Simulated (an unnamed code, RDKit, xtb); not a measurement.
System: C$_{4}$H$_{2}$, charge 0, multiplicity 1. SMILES: C#CC#C

Atoms: C1, C2, C3, C4, H5, H6. Bonds: C1-C2, C1-H5, C2-C3, C3-C4, C4-H6.

Optimised bond lengths (Å) and angles (degrees) at several levels: GFN-FF with xtb; MMFF94 with RDKit; UFF with RDKit; GFN1-xTB with xtb; B3LYP-D3(BJ)/def2-TZVP with the unnamed code.

```tsv
coordinate	GFN-FF	MMFF94	UFF	GFN1-xTB	B3LYP-D3(BJ)/def2-TZVP
C1-C2	1.212	1.200	1.205	1.207	___
C1-H5	1.066	1.065	1.058	1.057	___
C2-C3	1.368	1.540	1.412	1.369	___
C2-C1-H5	180.0	180.0	180.0	180.0	___
C1-C2-C3	180.0	180.0	180.0	180.0	___
```

Q: What belongs in the gaps?

A: 
- C1-C2, B3LYP-D3(BJ)/def2-TZVP: 1.205
- C1-H5, B3LYP-D3(BJ)/def2-TZVP: 1.062
- C2-C3, B3LYP-D3(BJ)/def2-TZVP: 1.364
- C2-C1-H5, B3LYP-D3(BJ)/def2-TZVP: 180.0
- C1-C2-C3, B3LYP-D3(BJ)/def2-TZVP: 180.0
